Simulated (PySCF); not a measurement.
## Tm(CH3)3: from a saddle point downhill

PySCF 2.14.0, RKS PBE0, Tm lcecp-1-SVP with ECP58, C def2-SVP, H def2-SVP; non-relativistic Hamiltonian with scalar-relativistic core potentials where named; density fitting; no spin-orbit coupling. Relaxed within the symmetry of its start, the geometry (C3h) is

```xyz
13

Tm    0.0000    0.0000    0.0000
C     2.3560   -0.0068    0.0000
H     2.7905    0.5126   -0.8779
H     2.7905    0.5126    0.8779
H     2.7980   -1.0222    0.0000
C    -1.1722    2.0438    0.0000
H    -1.8392    2.1603   -0.8779
H    -1.8392    2.1603    0.8779
H    -0.5137    2.9343    0.0000
C    -1.1839   -2.0370    0.0000
H    -0.9513   -2.6730   -0.8779
H    -0.9513   -2.6730    0.8779
H    -2.2843   -1.9120    0.0000
```

and its lowest harmonic modes are -76, -67, -67, -51, 95, 95 cm⁻¹ (negative: unstable). It was moved along the lowest mode and relaxed again, within the group C3 that the move left.

(1) Where does it end, and how much lower?

(2) How do the contacts change?

(3) Is the end a minimum?

An lcecp potential fixes the number of 4f electrons, so in runs with it no electron can move into or out of that shell.

State: singlet in the valence, with the 4f electrons in the core potential.

Answers

(1) In C3, 0.069 eV lower, after 17 steps:
```xyz
13

Tm    0.0000    0.0000   -0.7491
C     2.2152   -0.0017   -0.0093
H     2.9688    0.2813   -0.7707
H     2.3460    0.7170    0.8232
H     2.5244   -0.9910    0.3805
C    -1.1061    1.9193   -0.0093
H    -1.7280    2.4304   -0.7707
H    -1.7940    1.6731    0.8232
H    -0.4040    2.6817    0.3805
C    -1.1091   -1.9176   -0.0093
H    -1.2408   -2.7117   -0.7707
H    -0.5520   -2.3902    0.8232
H    -2.1204   -1.6907    0.3805
```

(2) 
```tsv
contact	saddle (Å)	end (Å)
Tm1–C2 (CH3)	2.356	2.335
Tm1–C6 (CH3)	2.356	2.335
Tm1–C10 (CH3)	2.356	2.335
```


(3) Yes, as far as the noise of the softest modes lets one tell (those above −25 cm⁻¹ count as noise); lowest modes 20, 24, 24, 73, 109, 109 cm⁻¹.

Run times: 4 timed runs behind this (inputs of 13 atoms) took 30 s to 2.6 min of wall time each, on 2 threads of Arm Neoverse V1. The hosts were shared, so the times are rough.
